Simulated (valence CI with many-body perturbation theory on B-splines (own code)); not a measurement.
## Hs⁹⁵⁺: fill in the table

Level of theory: valence CI with perturbative core correlation (CI+MBPT): three valence electrons over a frozen Dirac-Fock core [Ne], radial functions for each j: 11 s, 11 p, 9 d, 7 f, 5 g, 2 h, 1 i, with the one-electron correlation potential Σ1 (screened to all orders), the two-electron term Σ2, the three-electron term Σ3, Breit, model QED; selected single and double excitations, second order for the rest (own B-spline code, finite nucleus).

The last digits are not significant, and no measured levels were compared; by estimate large intervals hold to a few tenths of a per cent, small ones and those within an open d or f shell to about a per cent.

```tsv
Level	E (Ry)
(3s^2 3p1/2) J=1/2	0.00
(3s 3p1/2^2) J=1/2	23.27
(3s^2 3p3/2) J=3/2	?
(3s 3p1/2 3p3/2) J=3/2 [a]	200.28
(3s 3p1/2 3p3/2) J=5/2	202.55
(3s 3p1/2 3p3/2) J=3/2 [b]	204.16
(3s 3p1/2 3p3/2) J=1/2	?
(3s^2 3d3/2) J=3/2	209.99
(3s 3p1/2 3d3/2) J=3/2 [a]	225.07
(3s 3p1/2 3d3/2) J=5/2	227.54
(3p1/2^2 3p3/2) J=3/2	?
(3s 3p1/2 3d3/2) J=1/2	?
(3s 3p1/2 3d3/2) J=3/2 [b]	?
(3s^2 3d5/2) J=5/2	242.11
(3p1/2^2 3d3/2) J=3/2	252.99
(3s 3p1/2 3d5/2) J=5/2 [a]	261.76
(3s 3p1/2 3d5/2) J=7/2	263.69
(3s 3p1/2 3d5/2) J=5/2 [b]	264.98
(3s 3p1/2 3d5/2) J=3/2	?
(3p1/2^2 3d5/2) J=5/2	289.30
```

Levels are named by their leading jj configuration (3d3/2^4 stands for four electrons in 3d with j = 3/2), which in mixed levels can hold well under half, so a name can repeat and another be missing. Letters in brackets count levels of one name in rising energy.

Q: The levels stand in rising order. What does the calculation give for the missing energies?

A: (3s^2 3p3/2) J=3/2 181.07; (3s 3p1/2 3p3/2) J=1/2 206.19; (3p1/2^2 3p3/2) J=3/2 227.92; (3s 3p1/2 3d3/2) J=1/2 231.19; (3s 3p1/2 3d3/2) J=3/2 [b] 233.07; (3s 3p1/2 3d5/2) J=3/2 265.27.

The calculation behind this took 98 s of wall time on one thread of Arm Neoverse V2. The host was shared with other jobs.
